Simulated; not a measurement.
# Relative stability

The two ends of one reaction step of CH7FOSi, singlet (PBE0-D4/def2-TZVP).

A:

```
11
angstrom
Si 0.2675 1.1787 0.9877
H 1.9018 -2.4880 -0.6503
O -0.8757 0.0972 0.5966
C -1.2435 -0.2688 -0.7169
H 0.1310 2.4066 0.1666
H 0.1631 1.4065 2.4407
H 1.9798 -1.8245 -0.3161
F 1.7294 0.6077 0.6812
H -0.5748 -1.0436 -1.1012
H -2.2607 -0.6617 -0.6903
H -1.2181 0.5899 -1.3977
```

B:

```
11
angstrom
Si 0.5446 0.2864 1.2717
H 1.6715 -0.4722 0.6276
O -0.9036 -0.1635 0.6737
C -1.3756 0.1555 -0.6215
H 0.8158 1.7288 1.0341
H 0.5540 -0.0462 2.7120
H 1.6892 -1.0136 -0.9567
F 1.5447 -1.1873 -1.8575
H -0.8390 -0.4111 -1.3874
H -2.4343 -0.1022 -0.6647
H -1.2675 1.2254 -0.8313
```

Computed with an electronic-structure code (basis: def2-TZVPP); correlated methods freeze the cores. B3LYP uses VWN-RPA correlation.

(1) Which structure is lower at CCSD(T), and by how much? (Judge from chemistry; the value comes from the calculation.)

T1 diagnostic: at most 0.012.

Answers

(1) By the calculation: A, by 126.4 kJ/mol (electronic energy, against the other). By their contacts, A is a complex of CH₅FOSi ([CH3][O][SiH2][F]) + H₂ and B is a complex of CH₆OSi ([CH3][O][SiH3]) + HF.

All methods give the same order:

```json
{"method": "SPW92", "E(B) − E(A) (kJ/mol)": "110.0"}
{"method": "PBE-D4", "E(B) − E(A) (kJ/mol)": "116.2"}
{"method": "BLYP-D4", "E(B) − E(A) (kJ/mol)": "126.2"}
{"method": "r2SCAN-D4", "E(B) − E(A) (kJ/mol)": "130.6"}
{"method": "B97M-V", "E(B) − E(A) (kJ/mol)": "128.6"}
{"method": "PBE0-D4", "E(B) − E(A) (kJ/mol)": "117.8"}
{"method": "B3LYP-D4", "E(B) − E(A) (kJ/mol)": "126.8"}
{"method": "r2SCAN0-D4", "E(B) − E(A) (kJ/mol)": "128.6"}
{"method": "BHLYP-D4", "E(B) − E(A) (kJ/mol)": "130.1"}
{"method": "CAM-B3LYP-D4", "E(B) − E(A) (kJ/mol)": "129.0"}
{"method": "wB97X-V", "E(B) − E(A) (kJ/mol)": "127.1"}
{"method": "wB97M-V", "E(B) − E(A) (kJ/mol)": "128.6"}
{"method": "B2PLYP", "E(B) − E(A) (kJ/mol)": "129.6"}
{"method": "PBE-QIDH", "E(B) − E(A) (kJ/mol)": "124.3"}
{"method": "RPA on PBE", "E(B) − E(A) (kJ/mol)": "126.6"}
{"method": "HF", "E(B) − E(A) (kJ/mol)": "135.9"}
{"method": "MP2", "E(B) − E(A) (kJ/mol)": "130.9"}
{"method": "CCSD", "E(B) − E(A) (kJ/mol)": "126.6"}
{"method": "CCSD(T)", "E(B) − E(A) (kJ/mol)": "126.4"}
```

Labels in which every atom is bracketed show which atoms are joined, not bond orders.

For scale, one of the runs: CCSD(T)/def2-TZVPP, 233 basis functions, launched by `dft run in.yaml --threads 4 --pin off --events-out ev --progress --plain --max-ram 9574MiB`. Time: 88 s of wall clock on 4 CPU threads of an Arm Neoverse V1; the host was shared. Peak host memory: 4.2 GiB.
